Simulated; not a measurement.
Calculated with an electronic-structure code (gas phase, PBE0-D4/def2-TZVP geometries, no zero-point term in ΔE). CCSD(T)/CBS adds triple-zeta CCSD(T) − MP2 to the extrapolated MP2 energy (def2 sets, frozen cores). DFT in def2-TZVPP. Each species was taken in one conformer, which may not be the lowest.

Consider the ligand exchange at the Si–C bond: `OC(O)(O)[SiH3]` + `N=C(O)F` → `O/C(F)=N/[SiH3]` + `OC(O)O`.

| level | ΔE (kcal/mol) |
| --- | --- |
| PBE | -17.7 |
| SCS-MP2/def2-QZVPP | -21.3 |

Question: What does CCSD(T)/CBS give? (An estimate is asked.)

Answer: Computed: -19.5 kcal/mol. The listed levels differ from it by 1.8, -1.8 kcal/mol.

Largest T1 diagnostic among the species: 0.013.

From PBE to PBE0 (25 % exact exchange), in def2-TZVPP and without D4, ΔE moves by −1.8 kcal/mol. The D4 term adds +0.8 kcal/mol with B3LYP and +0.4 kcal/mol with PBE0; it sums over pairs of atoms, weighted by their polarisabilities, and B3LYP, whose exchange is more repulsive, gets the larger term. In def2-TZVPP, CCSD(T) changes the Hartree–Fock value by +4.9 kcal/mol (the triples alone add +0.7 kcal/mol) and MP2 changes it by +3.6 kcal/mol.

B3LYP here is the variant with VWN-RPA as its local correlation; programs differ in this.

CCSD(T)/CBS has its own doubt, a few kJ/mol and more with outer-core shells, so smaller differences from it don't rank the levels.

Wall times of runs on species here (6 to 11 atoms): PBE0-D4/def2-TZVPP single point (4 runs), 1.2 to 3.1 s each on 2 to 4 threads; PBE0-D4/def2-TZVP vibrational analysis (3 runs), 36 s to 2.1 min each on 2 threads. They ran on various AMD EPYC, Arm Neoverse and Intel Xeon processors. The hosts were shared, and the program was a development build.
